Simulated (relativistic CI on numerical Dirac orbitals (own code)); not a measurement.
## Inner-shell lines of Th LXXVII

Method of calculation: Dirac-Coulomb-Breit CI, orbitals from a KLI potential per configuration, model QED (radiative potential, 1s self-energy scaled to tabulated hydrogen-like ionisation energies), unscaled Slater integrals (own radial code, finite nucleus).

CI space (outside the closed core 1s2 2p6): 2s2 3s2 3p2, 2s 3s2 3p3, 2s 3s2 3p2 4p, 2s 3s 3p3 4p, 2s2 3s 3p3, 2s 3s 3p4. Levels of other configurations are missing.

The table holds the strongest lines. The upper levels have an inner-shell vacancy. Auger decay, open to those above the ionisation limit, is not computed, and radiative decays to configurations outside the model are missing too. Absolute energies can be off by a few tenths of a per cent, so close lines can change order. LS names give the leading component, which can be well under half, for lower levels too. Brackets number the levels in order of energy.

| E (eV) | Upper | Lower | A (s⁻¹) | gA (s⁻¹) |
| --- | --- | --- | --- | --- |
| 16490.8 | 2s 3s2 3p3 5S°_2 [18] | 2s2 3s2 3p2 3P_2 [6] | 5.14e+14 | 2.57e+15 |
| 16495.6 | 2s 3s2 3p3 3P°_2 [16] | 2s2 3s2 3p2 1D_2 [3] | 7.53e+14 | 3.76e+15 |
| 16501.0 | 2s 3s2 3p3 3S°_1 [19] | 2s2 3s2 3p2 3P_2 [6] | 1.03e+15 | 3.09e+15 |
| 16501.2 | 2s 3s 3p4 3D_3 [34] | 2s2 3s 3p3 3P°_2 [14] | 9.88e+14 | 6.91e+15 |
| 16504.1 | 2s 3s2 3p3 1P°_1 [17] | 2s2 3s2 3p2 1D_2 [3] | 1.29e+15 | 3.87e+15 |
| 16505.6 | 2s 3s2 3p3 3D°_3 [20] | 2s2 3s2 3p2 3P_2 [6] | 1.00e+15 | 7.00e+15 |
| 16506.7 | 2s 3s 3p4 5P_3 [24] | 2s2 3s 3p3 5S°_2 [8] | 8.15e+14 | 5.71e+15 |
| 16507.5 | 2s 3s2 3p3 3P°_2 [16] | 2s2 3s2 3p2 3P_1 [2] | 7.55e+14 | 3.77e+15 |
| 16515.8 | 2s 3s2 3p3 1D°_2 [21] | 2s2 3s2 3p2 3P_2 [6] | 5.05e+14 | 2.53e+15 |
| 17434.7 | 2s 3s 3p4 3D_1 [27] | 2s2 3s 3p3 1P°_1 [5] | 1.37e+15 | 4.11e+15 |
| 17437.6 | 2s 3s2 3p3 1P°_1 [17] | 2s2 3s2 3p2 3P_0 [1] | 1.06e+15 | 3.17e+15 |
| 17442.5 | 2s 3s 3p4 3P_2 [25] | 2s2 3s 3p3 3P°_2 [4] | 1.37e+15 | 6.85e+15 |
| 17447.1 | 2s 3s2 3p3 3S°_1 [19] | 2s2 3s2 3p2 3P_1 [2] | 1.31e+15 | 3.94e+15 |
| 17450.0 | 2s 3s2 3p3 1D°_2 [21] | 2s2 3s2 3p2 1D_2 [3] | 1.35e+15 | 6.75e+15 |
| 17463.4 | 2s 3s2 3p3 3P°_2 [30] | 2s2 3s2 3p2 3P_2 [6] | 8.14e+14 | 4.07e+15 |
| 17471.6 | 2s 3s2 3p3 1P°_1 [31] | 2s2 3s2 3p2 3P_2 [6] | 1.31e+15 | 3.93e+15 |
| 21501.4 | 2s 3s 3p3 4p 3D_3 [55] | 2s2 3s 3p3 3P°_2 [4] | 3.58e+14 | 2.50e+15 |
| 21531.9 | 2s 3s2 3p2 4p 3D°_3 [50] | 2s2 3s2 3p2 1D_2 [3] | 3.76e+14 | 2.63e+15 |
| 21559.0 | 2s 3s2 3p2 4p 3D°_3 [91] | 2s2 3s2 3p2 3P_2 [6] | 3.89e+14 | 2.72e+15 |
| 21921.1 | 2s 3s2 3p2 4p 1F°_3 [70] | 2s2 3s2 3p2 1D_2 [3] | 4.77e+14 | 3.34e+15 |

Cost: the run behind this took 0.4 s on one thread (processor not recorded).
